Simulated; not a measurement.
Born–Oppenheimer molecular dynamics of BrClH$_{4}$Sn (7 atoms, charge 0, multiplicity 1). It starts at the highest image of a converged band, a first-order saddle point between two minima.

All numbers below come from RKS B3LYP/def2-SVP.

| Quantity | Value |
| --- | --- |
| ensemble | NVE (velocity Verlet) |
| time step | 0.5 fs |
| steps asked | 200 |
| starting velocities drawn for | 100 K |
| seed | 2567 |

Frames 0.5 fs apart, positions in Å, forces in eV/Å.

Velocities at 90 fs (Å/ps):

```
Sn -2.74 -0.02 -0.92
Cl 1.18 0.91 7.51
H -10.34 -26.93 2.38
H 6.39 8.74 10.18
H -8.77 9.50 -15.54
Br 3.74 -0.32 -2.14
H -2.22 4.10 16.34
```

```xyz
7
Properties=species:S:1:pos:R:3:forces:R:3 time_fs=90 energy_less_start_eV=-0.263 T=507
Sn -0.263 -0.003 -0.182 -0.75 0.34 -0.54
Cl 0.058 0.030 2.806 0.30 0.16 0.93
H 1.217 -0.658 0.398 -0.15 0.00 -0.15
H -0.170 1.693 -0.641 0.00 -0.54 0.28
H -0.754 -0.991 -1.523 -0.06 0.12 0.13
Br -2.747 -0.011 1.105 0.70 -0.08 -0.67
H -1.256 0.064 2.684 -0.04 0.00 0.01
7
Properties=species:S:1:pos:R:3:forces:R:3 time_fs=90.5 energy_less_start_eV=-0.270 T=518
Sn -0.264 -0.003 -0.183 -0.75 0.32 -0.56
Cl 0.058 0.030 2.810 0.26 0.17 0.93
H 1.211 -0.672 0.399 -0.18 0.02 -0.15
H -0.167 1.696 -0.636 0.00 -0.57 0.29
H -0.759 -0.986 -1.531 -0.04 0.14 0.16
Br -2.745 -0.011 1.104 0.70 -0.08 -0.67
H -1.258 0.066 2.692 0.01 0.00 0.01
7
Properties=species:S:1:pos:R:3:forces:R:3 time_fs=91 energy_less_start_eV=-0.278 T=530
Sn -0.266 -0.003 -0.183 -0.74 0.29 -0.58
Cl 0.059 0.031 2.814 0.21 0.17 0.92
H 1.205 -0.685 0.400 -0.20 0.04 -0.16
H -0.164 1.699 -0.630 0.00 -0.58 0.29
H -0.763 -0.980 -1.538 -0.03 0.17 0.19
Br -2.743 -0.011 1.103 0.69 -0.08 -0.66
H -1.259 0.068 2.700 0.06 0.00 0.01
7
Properties=species:S:1:pos:R:3:forces:R:3 time_fs=91.5 energy_less_start_eV=-0.287 T=544
Sn -0.267 -0.003 -0.184 -0.74 0.26 -0.59
Cl 0.060 0.031 2.818 0.17 0.17 0.91
H 1.199 -0.699 0.400 -0.22 0.05 -0.16
H -0.161 1.700 -0.623 0.01 -0.58 0.28
H -0.768 -0.975 -1.545 -0.02 0.19 0.21
Br -2.741 -0.011 1.102 0.69 -0.08 -0.66
H -1.260 0.070 2.709 0.11 -0.01 0.00
7
Properties=species:S:1:pos:R:3:forces:R:3 time_fs=92 energy_less_start_eV=-0.297 T=560
Sn -0.269 -0.003 -0.184 -0.75 0.21 -0.59
Cl 0.060 0.032 2.822 0.13 0.18 0.90
H 1.192 -0.712 0.400 -0.23 0.06 -0.16
H -0.157 1.699 -0.615 0.01 -0.56 0.28
H -0.773 -0.969 -1.551 -0.01 0.20 0.23
Br -2.739 -0.011 1.100 0.69 -0.08 -0.65
H -1.260 0.072 2.717 0.15 -0.01 0.00
7
Properties=species:S:1:pos:R:3:forces:R:3 time_fs=92.5 energy_less_start_eV=-0.308 T=577
Sn -0.270 -0.003 -0.185 -0.76 0.16 -0.58
Cl 0.061 0.032 2.826 0.11 0.18 0.90
H 1.185 -0.725 0.400 -0.24 0.07 -0.16
H -0.154 1.698 -0.607 0.02 -0.52 0.26
H -0.777 -0.962 -1.557 0.00 0.21 0.24
Br -2.737 -0.011 1.099 0.68 -0.09 -0.65
H -1.261 0.074 2.725 0.18 -0.01 -0.01
7
Properties=species:S:1:pos:R:3:forces:R:3 time_fs=93 energy_less_start_eV=-0.321 T=596
Sn -0.271 -0.003 -0.185 -0.77 0.10 -0.57
Cl 0.061 0.033 2.830 0.09 0.18 0.89
H 1.177 -0.738 0.399 -0.24 0.08 -0.15
H -0.151 1.695 -0.598 0.03 -0.47 0.25
H -0.782 -0.955 -1.562 0.01 0.22 0.24
Br -2.735 -0.012 1.098 0.68 -0.09 -0.64
H -1.261 0.076 2.733 0.21 -0.01 -0.01
7
Properties=species:S:1:pos:R:3:forces:R:3 time_fs=93.5 energy_less_start_eV=-0.334 T=617
Sn -0.273 -0.003 -0.186 -0.79 0.03 -0.56
Cl 0.062 0.033 2.834 0.08 0.18 0.89
H 1.169 -0.750 0.398 -0.23 0.08 -0.14
H -0.147 1.691 -0.589 0.03 -0.41 0.23
H -0.787 -0.948 -1.566 0.01 0.22 0.24
Br -2.733 -0.012 1.097 0.68 -0.09 -0.64
H -1.260 0.078 2.741 0.22 -0.01 -0.02
7
Properties=species:S:1:pos:R:3:forces:R:3 time_fs=94 energy_less_start_eV=-0.348 T=638
Sn -0.274 -0.003 -0.186 -0.81 -0.05 -0.54
Cl 0.063 0.034 2.838 0.08 0.18 0.88
H 1.160 -0.763 0.396 -0.22 0.08 -0.13
H -0.144 1.685 -0.579 0.04 -0.33 0.21
H -0.791 -0.939 -1.570 0.01 0.22 0.23
Br -2.731 -0.012 1.096 0.67 -0.09 -0.63
H -1.259 0.080 2.749 0.22 -0.01 -0.03
7
Properties=species:S:1:pos:R:3:forces:R:3 time_fs=94.5 energy_less_start_eV=-0.362 T=660
Sn -0.276 -0.003 -0.187 -0.84 -0.12 -0.51
Cl 0.064 0.035 2.843 0.10 0.18 0.88
H 1.150 -0.775 0.394 -0.20 0.07 -0.11
H -0.141 1.679 -0.569 0.05 -0.24 0.19
H -0.796 -0.931 -1.574 0.01 0.21 0.22
Br -2.729 -0.012 1.095 0.67 -0.09 -0.63
H -1.257 0.082 2.758 0.21 -0.01 -0.03
7
Properties=species:S:1:pos:R:3:forces:R:3 time_fs=95 energy_less_start_eV=-0.375 T=681
Sn -0.277 -0.003 -0.187 -0.87 -0.21 -0.47
Cl 0.064 0.035 2.847 0.12 0.18 0.87
H 1.140 -0.787 0.392 -0.18 0.07 -0.10
H -0.137 1.673 -0.558 0.07 -0.14 0.16
H -0.801 -0.922 -1.577 0.01 0.20 0.19
Br -2.727 -0.012 1.093 0.66 -0.09 -0.62
H -1.255 0.084 2.765 0.19 -0.01 -0.04
7
Properties=species:S:1:pos:R:3:forces:R:3 time_fs=95.5 energy_less_start_eV=-0.389 T=701
Sn -0.279 -0.003 -0.188 -0.90 -0.29 -0.44
Cl 0.065 0.036 2.851 0.16 0.18 0.87
H 1.129 -0.799 0.390 -0.16 0.06 -0.08
H -0.133 1.666 -0.546 0.08 -0.03 0.14
H -0.805 -0.912 -1.579 0.00 0.19 0.17
Br -2.725 -0.013 1.092 0.66 -0.09 -0.62
H -1.252 0.085 2.773 0.15 -0.01 -0.04
```

Of the whole run (100 fs, mean temperature of the second half 308 K): The conserved energy stayed within 0.029 meV per atom of its start (net change 0.025 meV per atom), so the integration is sound. The kinetic energy rose, since the run started high on the potential surface and went downhill. It ends in pieces (BrH3Sn + ClH), so much of that is their flight and rotation, not heat. A run of 0.1 ps of so small a system gives no equilibrium averages. The orbitals stay closed-shell, which can raise the energy where a bond breaks towards radicals; this wasn't checked here.

Time of the run: 8 min on 2 threads of Arm Neoverse V2, with other jobs on the host, peak memory 0.23 GiB.
